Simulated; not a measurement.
Stepwise reaction of `C[Si](F)(F)F` with hydrogen, as a gas-phase model of exchange steps in deposition or etching. ΔE in kJ/mol; ΔG adds harmonic PBE0-D4 terms to CCSD(T)/CBS, at 1 bar.

Calculated with an electronic-structure code (gas phase, PBE0-D4/def2-TZVP geometries, no zero-point term in ΔE). CCSD(T)/CBS adds triple-zeta CCSD(T) − MP2 to the extrapolated MP2 energy (def2 sets, frozen cores). This one scheme is used for every species. DFT in def2-TZVPP. B3LYP here is the variant with VWN-RPA as its local correlation; programs differ in this.

```tsv
step	reaction	PBE-D4	B3LYP-D4	ωB97M-V	CCSD(T)/CBS	ΔG(400 K)
1	`C[Si](F)(F)F` + H₂ → `C[SiH](F)F` + H–F	134.7	142.6	144.1	140.8	137.1
2	`C[SiH](F)F` + H₂ → `C[SiH2]F` + H–F	132.8	140.8	141.6	137.9	138.4
```

Q: Give the row of step 3, `C[SiH2]F` + H₂ → `C[SiH3]` + H–F. (An estimate is asked.)

A: the program gave:
```csv
step,reaction,PBE-D4,B3LYP-D4,ωB97M-V,CCSD(T)/CBS,ΔG(400 K)
3,`C[SiH2]F` + H₂ → `C[SiH3]` + H–F,109.7,119.1,119.3,116.3,120.5
```

Q: By hand: ΔE of the 3 steps together at CCSD(T)/CBS.

A: (140.8) + (137.9) + (116.3) = 395.0 kJ/mol, or 131.7 kJ/mol a step.

In ΔE each step is lower than the one before. All are uphill at CCSD(T)/CBS. ΔG lies between 120.5 and 138.4 kJ/mol a step. PBE-D4 differs from CCSD(T)/CBS by -6.6 to -5.1 kJ/mol a step. Isolated molecules leave out the surface, adducts and barriers. Largest T1 diagnostic: 0.011.

Wall-clock times of runs on species here (2 to 8 atoms): PBE-D4/def2-TZVPP single point (6 runs), 0.1 to 2.5 s each; B3LYP-D4/def2-TZVPP single point (6 runs), 0.1 to 4.3 s each; wB97M-V/def2-TZVPP single point (6 runs), 0.15 to 10 s each; PBE0-D4/def2-TZVP vibrational analysis (6 runs), 0.15 s to 2.1 min each. They ran on 2 to 4 threads of AMD EPYC 7R13 or Arm Neoverse V2 (where recorded). Some hosts were shared, and the program was a development build.
